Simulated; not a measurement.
The numbers below are computed, except where a source is named.
Effect of the nuclear size on neutral dubnium, [Rn] 5f14 6d3 7s2. Code: a radial shooting solver on a logarithmic mesh with Libxc functionals. Model: Dirac Kohn-Sham, exchange-only LDA, spin-unpolarised, spherical densities, finite nucleus; open shells are shared between the two j in proportion to 2j + 1; Fermi nuclear charge, rms radius 5.96 fm. The rms radius is varied about that value; shifts are against it.

| rms radius (fm) | total energy shift (eV) | density at nucleus (e/bohr^3) | 1s1/2 shift (meV) | 2s1/2 shift (meV) | 6s1/2 shift (meV) | 6p1/2 shift (meV) | 7s1/2 shift (meV) | 6d5/2 shift (meV) | 7p1/2 (empty) shift (meV) |
|---|---|---|---|---|---|---|---|---|---|
| 4.9825 | -404 | 2.15e+07 | -149000 | -29100 | -115 | -7.23 | -9.12 | 4.19 | 0.965 |
| 5.3997 | -233 | 2.019e+07 | -86100 | -16800 | -66.4 | -4.20 | -5.27 | 2.42 | 0.557 |
| 5.9599 | 0 | 1.869e+07 | 0.000 | 0.000 | 0.000 | 0.000 | 0.000 | 0.000 | 0.000 |
| 6.5023 | 231 | 1.746e+07 | 85100 | 16600 | 65.6 | 4.18 | 5.19 | -2.40 | -0.549 |
| 7.2115 | 539 | 1.609e+07 | 199000 | 38800 | 153 | 9.83 | 12.1 | -5.60 | -1.28 |

Slopes of the eigenvalues against <r^2> in GHz/fm^2, as finite differences over the two radii next to the reference (eigenvalue slopes, not the field-shift constants of lines): 1s1/2 3150000, 2s1/2 616000, 6s1/2 2430, 6p1/2 154, 7s1/2 193, 6d5/2 -88.8, 7p1/2 (empty) -20.4.

Time and hardware: 5 timed runs behind this needed 0.23 s of wall time each, on one thread (processor not recorded).
